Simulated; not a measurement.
Reactions of C2H7AlO, SMILES `[CH3][Al]([CH3])[OH]`.

Gas-phase electronic energies from the program, PBE0-D4/def2-TZVP geometries. CBS: MP2 limit from def2 TZ/QZ plus the TZ coupled-cluster correction, frozen cores. This one scheme is used for every species. def2 core potentials past Kr. For Ga, Te, W outer-core shells are correlated without core-valence functions, which leaves a few kJ/mol of doubt a bond. Scalar relativity is left out up to krypton. One conformer a species, not always the lowest.

Task: Order these by ΔE at CCSD(T)/CBS, lowest first. (Best estimate.)
A. `[CH3][Al]([CH3])[OH]` + `C[O][W](=[NH])(=[NH])[OH]` → `C[O][Al]([CH3])[OH]` + `[CH3][W](=[NH])(=[NH])[OH]`
B. `[CH3][Al]([CH3])[OH]` + `C[SiH2]O[SiH3]` → `[CH3][AlH][OH]` + `CC[SiH2]O[SiH3]`
C. `[CH3][Al]([CH3])[OH]` + `[NH2][ZnH]` → `C[NH][ZnH]` + `[CH3][AlH][OH]`
D. `[CH3][Al]([CH3])[OH]` + `[CH3][Ga]([NH2])[OH]` → `C[O][Ga]([CH3])[NH2]` + `[CH3][AlH][OH]`
E. `[CH3][Al]([CH3])[OH]` + `[SiH3][SiH2][TeH]` → `C[Te][SiH2][SiH3]` + `[CH3][AlH][OH]`
F. `[CH3][Al]([CH3])[OH]` + `BC[SiH](C)F` → `B[CH2][Al]([CH3])[CH3]` + `C[SiH](O)F`
G. `[CH3][Al]([CH3])[OH]` + `[CH3][Al]([F])[CH2]F` → `[CH3][Al]([CH3])[CH2]F` + `[CH3][Al]([OH])[F]`
H. `[CH3][Al]([CH3])[OH]` + `[SiH3][BH][GaH2]` → `[CH3][Al]([OH])[SiH3]` + `C[BH][GaH2]`

Result: A (-0.35 eV), H (-0.14 eV), G (+0.02 eV), F (+0.11 eV), E (+0.35 eV), B (+0.58 eV), C (+0.97 eV), D (+1.09 eV).

Largest T1 diagnostic: 0.020, for `[CH3][W](=[NH])(=[NH])[OH]`.

Wall-clock times of runs on species here (5 to 15 atoms): PBE0-D4/def2-TZVP relaxation (22 runs), 9 s to 2.4 min each on 2 to 4 threads, plus one NVIDIA H100 GPU for 2 of the runs; PBE0-D4/def2-TZVP vibrational analysis (17 runs), 24 s to 6.1 min each on 2 to 4 threads, plus one NVIDIA H100 GPU for one of the runs. They ran on various AMD EPYC, Arm Neoverse and Intel Xeon processors (where recorded). Some hosts and some GPUs were shared with other jobs. The program was a development build.
